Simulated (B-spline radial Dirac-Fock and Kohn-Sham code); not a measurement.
Model: relativistic Hartree-Fock (Dirac-Fock) wave functions, averaged over the configuration. Program: a radial finite-basis atomic code.

Question: This computed X-ray form factor belongs to an atom or ion in its tabulated ground configuration. Which?

```
sin θ/λ (Å⁻¹)      f₀
         0.15  15.960
         0.25  15.890
         0.35  15.786
         0.45  15.650
          0.8  14.936
          1.4  13.106
          1.6  12.409
            3   8.122
            4   6.383
```

Answer: Au⁶³⁺, with 16 electrons in [Ne] 3s2 3p4. f₀ tends to the number of electrons as s goes to zero, which the first rows give only roughly, and the rate of fall reflects the nuclear charge, 79.

Question: This computed X-ray form factor belongs to an atom or ion in its tabulated ground configuration. Which?

```csv
sin θ/λ (Å⁻¹),f₀
0.09,10.998
0.11,10.997
0.41,10.957
0.63,10.899
0.98,10.760
1.87,10.182
2.32,9.798
4.44,7.698
5.51,6.684
```

Answer: Rf⁹³⁺, with 11 electrons in [Ne] 3s1. f₀ tends to the number of electrons as s goes to zero, which the first rows give only roughly, and the rate of fall reflects the nuclear charge, 104.

Question: This computed X-ray form factor belongs to an atom or ion in its tabulated ground configuration. Which?

```csv
sin θ/λ (Å⁻¹),f₀
0.15,68.444
0.25,65.845
0.4,60.303
1,36.667
1.2,31.248
1.6,23.336
1.8,20.490
2,18.262
2.5,14.703
```

Answer: Pu²⁴⁺, with 70 electrons in [Xe] 4f14 5d2. f₀ tends to the number of electrons as s goes to zero, which the first rows give only roughly, and the rate of fall reflects the nuclear charge, 94.

Question: This computed X-ray form factor belongs to an atom or ion in its tabulated ground configuration. Which?

| sin θ/λ (Å⁻¹) | f₀ |
| --- | --- |
| 0.4 | 29.580 |
| 0.5 | 28.837 |
| 0.8 | 26.008 |
| 0.9 | 24.946 |
| 1 | 23.860 |
| 1.2 | 21.689 |
| 1.6 | 17.658 |
| 4 | 5.872 |
| 6 | 3.977 |

Answer: Re⁴⁴⁺, with 31 electrons in [Ar] 3d10 4s2 4p1. f₀ tends to the number of electrons as s goes to zero, which the first rows give only roughly, and the rate of fall reflects the nuclear charge, 75.

Question: This computed X-ray form factor belongs to an atom or ion in its tabulated ground configuration. Which?

| sin θ/λ (Å⁻¹) | f₀ |
| --- | --- |
| 0.1 | 42.652 |
| 0.32 | 39.650 |
| 0.49 | 35.825 |
| 0.73 | 29.697 |
| 1.35 | 18.363 |
| 3.75 | 5.767 |
| 4.59 | 4.706 |
| 5.63 | 3.867 |
| 6.91 | 2.934 |

Answer: Yb²⁷⁺, with 43 electrons in [Kr] 4d7. f₀ tends to the number of electrons as s goes to zero, which the first rows give only roughly, and the rate of fall reflects the nuclear charge, 70.
